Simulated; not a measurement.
All-electron atom: Fe I in [Ar] 3d6 4s2.

Calculated with a radial shooting solver on a logarithmic mesh with Libxc functionals: scalar-relativistic Kohn-Sham, TASK exchange with Perdew-Wang LDA correlation, spin-polarised, spherical densities, finite nucleus; open shells are filled with parallel spins first; meta-GGA in the generalised Kohn-Sham scheme; Fermi nuclear charge, rms radius 3.7377 fm.

Energy parts (eV):
total: -34621.165
kinetic: 35021.533
electron-nucleus: -82799.811
Hartree: 14665.275
exchange-correlation: -1508.161

Orbitals (lengths in bohr, moments of r in powers of bohr):
orbital  occ.  eigenvalue (eV)       <r^4>      <r>   <1/r>
1s up       1        -7024.455  0.00005487  0.05855   25.95
1s down     1        -7024.498  0.00005486  0.05855   25.95
2s up       1        -831.5816     0.01253   0.2674   5.561
2s down     1        -828.4397     0.01237   0.2667   5.578
2p up       3        -707.8835    0.009598   0.2360   5.447
2p down     3        -705.6140    0.009439   0.2351   5.462
3s up       1        -100.6558      0.9605   0.8136   1.746
3s down     1         -94.7335      0.9739   0.8172   1.732
3p up       3         -65.3664       1.356   0.8593   1.605
3p down     3         -59.3223       1.391   0.8641   1.591
3d up       5          -9.9559       7.238    1.090   1.238
3d down     1          -3.9140       20.30    1.251   1.154
4s up       1          -6.4724       144.9    2.827  0.4659
4s down     1          -5.1084       244.8    3.230  0.3943

The highest occupied level is 3d down at -3.914 eV. Spin moment in Bohr magnetons: 4. The spin density at the nucleus is 1.606 e/bohr^3 (1s 0.131, 2s -3.673, 3s 2.174, 4s 2.974).

Timing: the run behind this took 0.27 s of wall time on one thread (processor not recorded).
